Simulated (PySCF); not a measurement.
C7H8. Atoms are numbered in the order given.

```xyz
15

C     -2.4198    -0.1039    -0.0188
C     -0.9171    -0.0371     0.0091
C     -0.1461    -1.1976     0.1856
C      1.2503    -1.1425     0.1798
C      1.9048     0.0794    -0.0015
C      1.1503     1.2436    -0.1747
C     -0.2458     1.1837    -0.1682
H     -2.8728     0.8298     0.3474
H     -2.7990    -0.9351     0.5945
H     -2.7886    -0.2631    -1.0472
H     -0.6506    -2.1588     0.3320
H      1.8305    -2.0594     0.3216
H      2.9978     0.1250    -0.0031
H      1.6519     2.2064    -0.3122
H     -0.8289     2.1014    -0.3009
```
Charge 0, spin multiplicity 1.

Geometry: r2SCAN-D4/def2-SVP.

Method: CAM-B3LYP/def2-TZVP run with PySCF.

ESP charges are fitted to the potential on shells at 1.4 to 2.0 van der Waals radii. Atomic charges (e):

```json
[
 {"atom": "C1", "ESP fit": "-0.70", "Löwdin": "-0.26", "meta-Löwdin": "-0.33", "IAO": "-0.41"},
 {"atom": "C2", "ESP fit": "0.51", "Löwdin": "-0.17", "meta-Löwdin": "0.03", "IAO": "0.02"},
 {"atom": "C3", "ESP fit": "-0.36", "Löwdin": "-0.12", "meta-Löwdin": "-0.13", "IAO": "-0.16"},
 {"atom": "C4", "ESP fit": "-0.07", "Löwdin": "-0.14", "meta-Löwdin": "-0.11", "IAO": "-0.14"},
 {"atom": "C5", "ESP fit": "-0.21", "Löwdin": "-0.15", "meta-Löwdin": "-0.13", "IAO": "-0.15"},
 {"atom": "C6", "ESP fit": "-0.08", "Löwdin": "-0.14", "meta-Löwdin": "-0.11", "IAO": "-0.14"},
 {"atom": "C7", "ESP fit": "-0.36", "Löwdin": "-0.12", "meta-Löwdin": "-0.13", "IAO": "-0.16"},
 {"atom": "H8", "ESP fit": "0.18", "Löwdin": "0.13", "meta-Löwdin": "0.11", "IAO": "0.14"},
 {"atom": "H9", "ESP fit": "0.18", "Löwdin": "0.13", "meta-Löwdin": "0.11", "IAO": "0.14"},
 {"atom": "H10", "ESP fit": "0.18", "Löwdin": "0.13", "meta-Löwdin": "0.12", "IAO": "0.15"},
 {"atom": "H11", "ESP fit": "0.17", "Löwdin": "0.15", "meta-Löwdin": "0.11", "IAO": "0.14"},
 {"atom": "H12", "ESP fit": "0.13", "Löwdin": "0.14", "meta-Löwdin": "0.12", "IAO": "0.15"},
 {"atom": "H13", "ESP fit": "0.15", "Löwdin": "0.14", "meta-Löwdin": "0.12", "IAO": "0.15"},
 {"atom": "H14", "ESP fit": "0.13", "Löwdin": "0.14", "meta-Löwdin": "0.12", "IAO": "0.15"},
 {"atom": "H15", "ESP fit": "0.17", "Löwdin": "0.15", "meta-Löwdin": "0.11", "IAO": "0.14"}
]
```

Problem. Give the Mayer and Wiberg (Löwdin basis) orders of the bonds. (Estimate from the structure and the level; the computed values follow.)

Solution. 
| bond | Mayer | Wiberg |
|---|---|---|
| C1–C2 | 0.91 | 1.22 |
| C2–C3 | 1.38 | 1.48 |
| C3–C4 | 1.43 | 1.59 |
| C4–C5 | 1.41 | 1.58 |
| C5–C6 | 1.41 | 1.58 |
| C2–C7 | 1.38 | 1.48 |
| C6–C7 | 1.43 | 1.59 |
| C1–H8 | 0.99 | 0.90 |
| C1–H9 | 0.99 | 0.90 |
| C1–H10 | 0.96 | 0.89 |
| C3–H11 | 0.97 | 0.82 |
| C4–H12 | 0.97 | 0.83 |
| C5–H13 | 0.96 | 0.83 |
| C6–H14 | 0.97 | 0.83 |
| C7–H15 | 0.97 | 0.82 |
